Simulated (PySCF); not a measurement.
# NoCl₂, singlet: structure and spectrum

All numbers come from PySCF, B3LYP, basis No Stuttgart RSC 1997 with ECP60, Cl def2-SVP (scalar-relativistic core potentials, no spin–orbit coupling, density fitting).

The structure is a higher-order saddle point with 2 imaginary modes (one degenerate set).

Coordinates in bohr (charge 0 multiplicity 1):
```
No    0.0000    0.0000    0.0000
Cl    0.0000    0.0000    4.8593
Cl    0.0000    0.0000   -4.8593
```

```
Point group                                                                   : D∞h
Bond lengths                                                                  : No–Cl 2.571 Å (×2)
Bond angles                                                                   : Cl–No–Cl 180.0°
Principal quadrupole moments (Buckingham, traceless) about the centre of mass : -34.90, 17.45, 17.45 D Å
Lowest empty level                                                            : -3.10 eV
Dipole moment                                                                 : 0.00 D
Highest occupied level                                                        : -6.77 eV
Rotational constants                                                          : 0.03645 cm⁻¹
Principal polarisabilities                                                    : 29.2, 29.2, 80.4 bohr³
Zero-point energy (real modes)                                                : 3.3 kJ/mol
```

Harmonic modes (masses in u: No 259.101, Cl 34.969):
```
symmetry  ω (cm⁻¹)  IR (km/mol, summed over degenerate members)     type
      πu       73i                                            –     bend
     σu+       278                                         94.6  stretch
     σg+       282                                          0.0  stretch
```

In D∞h the vibrations span πu + σu+ + σg+. The σg+ mode carries no infrared intensity, as symmetry demands. With a centre of inversion only u modes can be infrared active and only g modes Raman active.

Charges (e):
| atom | Mulliken | Löwdin | polar tensor | Mayer order to No1 |
| --- | --- | --- | --- | --- |
| No1 | 0.94 | 0.52 | 1.54 | – |
| Cl2,3 | -0.47 | -0.26 | -0.77 | 0.92 |

Mulliken populations on No1 (electrons outside its core potential): s 4.28, p 12.15, d 10.62, f 14.01.

Stability towards spin polarisation was not tested. Other isomers or separated fragments may lie lower. At this level a singlet minimum of C2v symmetry lies 33 kJ/mol below this structure. Spin–orbit coupling, left out here, can matter for elements this heavy.

The final relaxation and frequency run took of the order of 4 core-minutes on a shared host.

Hardware for the timed runs behind this: 4 threads of Arm Neoverse V1 (where recorded). Some machines were shared with other jobs.
